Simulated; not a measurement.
A set of 12 reactions (ligand exchange), with CCSD(T)/CBS values in kJ/mol:

| reaction | ΔE |
| --- | --- |
| `[CH3][Ga]([CH3])[BH]Cl` + `O[SiH3]` → `[CH3][Ga]([CH3])[O][SiH3]` + `BCl` | -112.9 |
| `CCBCC` + `N[SiH3]` → `CCBN[SiH3]` + `CC` | -137.5 |
| `B[Si](C)(C)F` + HBr → `C[Si](C)(F)Br` + BH₃ | -137.8 |
| `O[SiH](S)[GeH3]` + H–F → `F[SiH](S)[GeH3]` + H₂O | -44.9 |
| `C[O][GeH]([F])[S]C` + H₂S → `C[O][GeH]([F])[SH]` + CH₃SH | 2.6 |
| `C[B](Cl)[InH2]` + `O[SiH3]` → `CB(Cl)O[SiH3]` + `[InH3]` | -149.4 |
| `[OH][Al]([SH])[AlH][F]` + `CC(C)N` → `CC(C)[NH][AlH][F]` + `[OH][AlH][SH]` | -83.4 |
| `[CH3][GaH][CH]=O` + `SS` → `[CH3][GaH][S]S` + `C=O` | -126.5 |
| `C[S][AlH][Cl]` + H–F → `C[S][AlH][F]` + HCl | -17.8 |
| `CC([SiH3])BCl` + H–F → `CC([SiH3])BF` + HCl | -41.1 |
| `CCO[SiH2]P` + NH₃ → `N[SiH2]P` + `CCO` | 50.6 |
| `F[Si@H]1S[C@@H]1[GeH3]` + `NC=O` → `O=C[NH][GeH3]` + `F[SiH]1CS1` | -18.6 |

Gas-phase electronic energies from the program, PBE0-D4/def2-TZVP geometries. CCSD(T)/CBS is the MP2 limit (def2-TZVPP, def2-QZVPP) plus CCSD(T) − MP2 in def2-TZVPP, frozen cores. This one scheme is used for every species. Functionals use def2-TZVPP. B3LYP here is the variant with VWN-RPA as its local correlation; programs differ in this. def2 core potentials past Kr. For Br, Ga, Ge, In outer-core shells are correlated without core-valence functions, which leaves a few kJ/mol of doubt a bond. Scalar relativity is left out up to krypton. One conformer a species, not always the lowest.

Problem. Give the mean, mean absolute and largest difference (level minus CCSD(T)/CBS, kJ/mol) for: r2SCAN-D4, PBE0-D4, ωB97M-V, B2PLYP, PBE, r2SCAN, B3LYP, MP2/def2-TZVPP, SCS-MP2/def2-TZVPP, CCSD/def2-TZVPP, CCSD(T)/def2-TZVPP, MP2/def2-QZVPP, HF/CBS(def2), MP2/CBS(def2). (An estimate is asked.)

Solution. Computed: 
| level | mean | mean absolute | largest |
| --- | --- | --- | --- |
| r2SCAN-D4 | -1.5 | 2.7 | -8.6 |
| PBE0-D4 | 2.7 | 4.2 | 12.3 |
| ωB97M-V | -2.9 | 4.0 | -11.6 |
| B2PLYP | -3.6 | 4.4 | -9.8 |
| PBE | 4.4 | 7.6 | 17.6 |
| r2SCAN | -1.6 | 3.2 | -7.7 |
| B3LYP | -2.8 | 5.8 | -15.3 |
| MP2/def2-TZVPP | -2.5 | 4.0 | -11.4 |
| SCS-MP2/def2-TZVPP | -3.9 | 4.2 | -11.4 |
| CCSD/def2-TZVPP | -2.0 | 3.3 | -7.8 |
| CCSD(T)/def2-TZVPP | -1.1 | 2.6 | 5.0 |
| MP2/def2-QZVPP | -2.1 | 4.1 | -11.3 |
| HF/CBS(def2) | -9.9 | 10.4 | -28.0 |
| MP2/CBS(def2) | -1.4 | 4.7 | -13.5 |

The largest T1 diagnostic in the set is 0.016, for `NC=O` (customary mark 0.02).

CCSD(T)/CBS is a level of theory with its own doubt, and the functionals carry their triple-zeta basis error, so these figures describe this set and don't rank the functionals.

Wall-clock times of runs on species here (2 to 16 atoms): PBE0-D4/def2-TZVPP single point (44 runs), 0.15 to 22 s each on 2 to 4 threads, plus one NVIDIA H100 GPU for 3 of the runs; CCSD(T)/def2-QZVPP single point (16 runs), 0.75 s to 4.8 min each on 2 to 4 threads, plus one NVIDIA H100 GPU for 2 of the runs; CCSD(T)/def2-TZVPP single point (44 runs), 0.25 s to 20 min each on 2 to 4 threads, plus one NVIDIA H100 GPU for 7 of the runs; PBE0-D4/def2-TZVP vibrational analysis (32 runs), 0.8 s to 6.5 min each on 2 to 4 threads, plus one NVIDIA H100 GPU for 2 of the runs. They ran on various AMD EPYC, Arm Neoverse and Intel Xeon processors (where recorded). Some hosts and some GPUs were shared with other jobs. The program was a development build.
